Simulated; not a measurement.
Other settings, tried on Al(CO)F3 (AlCOF3).

```yaml
crystal:
  periodic: [false, false, false]
  atoms:
    - {symbol: Al, position_ang: [-0.001766, 0.014799, -0.814601]}
    - {symbol: C, position_ang: [0.004756, -0.022777, 1.352428]}
    - {symbol: O, position_ang: [0.005387, -0.044763, 2.476401]}
    - {symbol: F, position_ang: [1.644933, 0.024322, -1.012633]}
    - {symbol: F, position_ang: [-0.832609, 1.441006, -0.978428]}
    - {symbol: F, position_ang: [-0.820692, -1.412588, -1.023158]}
basis:
  gaussian: {orbitals: def2-TZVP}
hamiltonian: {xc: {name: PBE0}, dispersion: d3bjatm}
scf: {omitted_lower_state_checks: [starts]}
```

```sh
$ dft run in.yaml --threads 4 --pin off --events-out ev --progress --plain --max-ram 3916MiB
```

Output, abridged:

```
Functional definition: PBE0
1078 factors; their error is unknown
mean field evaluation 1: about -17822.0572 eV, gradient 6.8e1 eV
mean field evaluation 2: about -17808.4870 eV, gradient 1.2e2 eV
mean field evaluation 4: about -17828.4178 eV, gradient 6.8e0 eV
mean field evaluation 8: about -17828.4905 eV, gradient 1.8e-2 eV
mean field -17828.54619935 eV, -655.1869882036 hartree, gradient 6.6e-5 eV, S^2 0.000000; 0 other end points of the search recorded, 0 dependent functions left out
reference -17828.54622924 eV, -655.1869893019 hartree; 27, 27 occupied and 165, 165 virtual orbitals, 1078 factors
Total energy: -17828.62902452 eV, -655.1900319724 hartree
Checks for a lower state left out: starts
```

It took 1.4 s on 4 threads of Intel Xeon on a shared host.
